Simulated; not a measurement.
All-electron atom: Fe II in [Ar] 3d6 4s1 (the NIST ground configuration).

Method: Dirac Kohn-Sham, PBE, spin-unpolarised, spherical densities, finite nucleus; open shells fill j = l - 1/2 first; Fermi nuclear charge, rms radius 3.7377 fm; computed with a radial shooting solver on a logarithmic mesh with Libxc functionals.

Energy parts (hartree):
part                       energy
total                 -1272.15966
kinetic                1289.86673
electron-nucleus      -3037.08879
Hartree                 530.46022
exchange-correlation    -55.39782

Orbitals (lengths in bohr, moments of r in powers of bohr; r(90%) holds 90 % of the orbital's charge):
1s1/2: occ. 2; eigenvalue (hartree) -257.4606; r(90%) 0.104; <r^4> 0.00005432; small-component weight 8.75e-03
2s1/2: occ. 2; eigenvalue (hartree) -30.42093; r(90%) 0.414; <r^4> 0.01235; small-component weight 1.61e-03
2p1/2: occ. 2; eigenvalue (hartree) -26.27238; r(90%) 0.383; <r^4> 0.009183; small-component weight 1.59e-03
2p3/2: occ. 4; eigenvalue (hartree) -25.81367; r(90%) 0.387; <r^4> 0.009591; small-component weight 1.57e-03
3s1/2: occ. 2; eigenvalue (hartree) -3.76611; r(90%) 1.22; <r^4> 0.9392; small-component weight 3.48e-04
3p1/2: occ. 2; eigenvalue (hartree) -2.55633; r(90%) 1.31; <r^4> 1.295; small-component weight 3.08e-04
3p3/2: occ. 4; eigenvalue (hartree) -2.49979; r(90%) 1.33; <r^4> 1.354; small-component weight 3.02e-04
3d3/2: occ. 4; eigenvalue (hartree) -0.58864; r(90%) 1.94; <r^4> 7.235; small-component weight 1.91e-04
3d5/2: occ. 2; eigenvalue (hartree) -0.58297; r(90%) 1.95; <r^4> 7.405; small-component weight 1.90e-04
4s1/2: occ. 1; eigenvalue (hartree) -0.45287; r(90%) 4.06; <r^4> 114.5; small-component weight 3.82e-05
4p1/2: occ. 0; eigenvalue (hartree) -0.27158; r(90%) 5.20; <r^4> 306.3; small-component weight 2.40e-05
4p3/2: occ. 0; eigenvalue (hartree) -0.26861; r(90%) 5.25; <r^4> 316.4; small-component weight 2.36e-05

The highest occupied level is 4s1/2 at -12.323 eV. Summed over all electrons, <r^2> = 25.56 bohr^2, which gives a Langevin (diamagnetic) susceptibility term of -20.2 x 10^-6 cm^3/mol. For comparison, the ionisation energy in NIST's Atomic Spectra Database is 16.199 eV (measured). In exact Kohn-Sham theory the highest level is minus the ionisation energy, but local and semilocal functionals leave it too shallow, through self-interaction and a potential that decays too fast; potentials with the right tail come closer. The density falls to 0.001 e/bohr^3 at r = 3.88 bohr. The electron density at the nucleus is 1.51e+04 e/bohr^3.

Beside tabulated values, note that spin-unpolarised runs miss the spin-polarisation part of the exchange energy of open shells.

Timing: the calculation behind this took 0.07 s on one thread (processor not recorded).
